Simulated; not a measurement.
The numbers below are computed, except where a source is named.
Q: Coulomb parameter of the 5d shell of the iridium ion Ir3+ in the model configuration [Xe] 4f14 5d4.5 6s1.5, as a second difference U = [E(n + 0.25) + E(n - 0.25) - 2 E(n)] / (0.25)^2 with all orbitals relaxed. "Bare": the charge of the atom changes with n. "Screened": the 6s shell takes up the change at fixed total charge, which measures U(5d,5d) + U(6s,6s) - 2 U(5d,6s). Level of theory: Dirac Kohn-Sham, PBE, spin-unpolarised, spherical densities, finite nucleus; open shells are shared between the two j in proportion to 2j + 1; Fermi nuclear charge, rms radius 5.4032 fm (a radial shooting solver on a logarithmic mesh with Libxc functionals). Estimate both.

A: U(bare) = 13.407 eV, U(screened by 6s) = 1.278 eV.

Run times: 5 timed runs behind this took 0.17 s of wall time each, on one thread (processor not recorded).
